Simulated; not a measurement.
Rf10+, configuration [Rn] 5f8.

Method: Dirac Kohn-Sham, PBE, spin-unpolarised, spherical densities, point nucleus; open shells are shared between the two j in proportion to 2j + 1; computed with a radial shooting solver on a logarithmic mesh with Libxc functionals.

Energy parts (eV):
| part | energy |
|---|---|
| total | -1054448.04 |
| kinetic | 1415558.93 |
| electron-nucleus | -2821339.66 |
| Hartree | 367639.22 |
| exchange-correlation | -16306.53 |

Orbitals (lengths in bohr, moments of r in powers of bohr; r(max) is where P^2 peaks; r(90%) holds 90 % of the orbital's charge):
| orbital | occ. | eigenvalue (eV) | r(max) | <r> | <1/r> | r(90%) |
|---|---|---|---|---|---|---|
| 1s1/2 | 2 | -157966.5 | 0.006307 | 0.01119 | 158.3 | 0.0211 |
| 2s1/2 | 2 | -31138.03 | 0.03963 | 0.04609 | 41.24 | 0.0738 |
| 2p1/2 | 2 | -30113.87 | 0.02710 | 0.03659 | 40.98 | 0.0632 |
| 2p3/2 | 4 | -22904.17 | 0.03777 | 0.04864 | 26.31 | 0.0792 |
| 3s1/2 | 2 | -8291.927 | 0.1130 | 0.1211 | 14.67 | 0.180 |
| 3p1/2 | 2 | -7833.027 | 0.1038 | 0.1130 | 14.52 | 0.172 |
| 3p3/2 | 4 | -6118.795 | 0.1247 | 0.1344 | 10.61 | 0.202 |
| 3d3/2 | 4 | -5441.841 | 0.09489 | 0.1151 | 10.51 | 0.179 |
| 3d5/2 | 6 | -5124.563 | 0.1002 | 0.1211 | 9.847 | 0.187 |
| 4s1/2 | 2 | -2393.332 | 0.2504 | 0.2606 | 6.270 | 0.373 |
| 4p1/2 | 2 | -2180.773 | 0.2456 | 0.2573 | 6.138 | 0.373 |
| 4p3/2 | 4 | -1706.713 | 0.2845 | 0.2976 | 4.805 | 0.429 |
| 4d3/2 | 4 | -1385.300 | 0.2707 | 0.2902 | 4.635 | 0.429 |
| 4d5/2 | 6 | -1303.526 | 0.2812 | 0.3014 | 4.399 | 0.444 |
| 4f5/2 | 6 | -880.5333 | 0.2327 | 0.2822 | 4.173 | 0.432 |
| 4f7/2 | 8 | -857.2605 | 0.2372 | 0.2875 | 4.084 | 0.439 |
| 5s1/2 | 2 | -704.1418 | 0.5046 | 0.5226 | 2.874 | 0.735 |
| 5p1/2 | 2 | -614.4456 | 0.5133 | 0.5358 | 2.756 | 0.760 |
| 5p3/2 | 4 | -485.2378 | 0.5880 | 0.6154 | 2.250 | 0.871 |
| 5d3/2 | 4 | -356.3091 | 0.6147 | 0.6588 | 2.050 | 0.949 |
| 5d5/2 | 6 | -336.8823 | 0.6367 | 0.6833 | 1.957 | 0.984 |
| 5f5/2 | 3.42857 | -187.4181 | 0.7058 | 0.8104 | 1.596 | 1.21 |
| 5f7/2 | 4.57143 | -183.5704 | 0.7180 | 0.8250 | 1.563 | 1.24 |
| 6s1/2 | 2 | -234.5094 | 1.004 | 1.052 | 1.318 | 1.47 |
| 6p1/2 | 2 | -202.6142 | 1.059 | 1.119 | 1.224 | 1.57 |
| 6p3/2 | 4 | -172.2985 | 1.215 | 1.280 | 1.031 | 1.79 |
| 6d3/2 | 0 | -130.4025 | 1.385 | 1.478 | 0.8805 | 2.08 |
| 6d5/2 | 0 | -126.4354 | 1.431 | 1.524 | 0.8505 | 2.15 |
| 7s1/2 | 0 | -111.7072 | 1.938 | 1.960 | 0.6843 | 2.70 |

The highest occupied level is 6p3/2 at -172.30 eV. For comparison, the ionisation energy in NIST's Atomic Spectra Database is 193 eV (theoretical). In exact Kohn-Sham theory the highest level is minus the ionisation energy, but local and semilocal functionals leave it too shallow, through self-interaction and a potential that decays too fast; potentials with the right tail come closer. The density falls to 0.001 e/bohr^3 at r = 2.56 bohr. Summed over all electrons, <r^2> = 30.16 bohr^2, which gives a Langevin (diamagnetic) susceptibility term of -23.9 x 10^-6 cm^3/mol.

Beside tabulated values, note that spin-unpolarised runs miss the spin-polarisation part of the exchange energy of open shells.

Cost: the run behind this needed 0.24 s of wall time on one thread (processor not recorded).
